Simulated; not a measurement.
Relaxation path of ZnCl2 (intended: bonds Zn1–Cl2, Zn1–Cl3) (every atom displaced at random, sigma 0.20 A). Method: PBE0/def2-TZVP, unrestricted.

```xyz
3

Zn    -0.4384    -0.2207     0.1782
Cl     1.9387     0.5480    -1.3243
Cl    -1.5004    -0.3274     1.1461
```
Charge 0, spin multiplicity 3.

Energy above the end point at the optimiser's evaluations (trial steps that it rejected included):

```
evaluation | kcal/mol
        1 | ############################## 276.70
        2 | ####### 61.48
        3 | ### 27.82
        4 | ## 20.03
        5 | ## 18.37
        6 | ## 17.77
        7 | ## 16.97
        8 | ## 15.61
        9 | ## 14.55
       10 | # 13.29
       11 | # 9.21
       12 |  4.13
       13 |  1.40
       14 |  0.19
       15 |  0.03
       16 |  0.00
```

Distances along the way (Å):

| evaluation | Zn1–Cl3 | Zn1–Cl2 |
|---|---|---|
| 1 | 1.44 | 2.92 |
| 4 | 2.15 | 2.94 |
| 7 | 2.22 | 3.18 |
| 10 | 2.20 | 3.04 |
| 13 | 2.25 | 2.46 |
| 16 | 2.35 | 2.35 |

Outcome: the intended bonds are there; minimum (C2v). The multiplicity was held at 3, so this bent structure belongs to an excited triplet state; the ground state of ZnCl2 is a linear closed-shell singlet, which was not computed here. <S²> = 2.01.
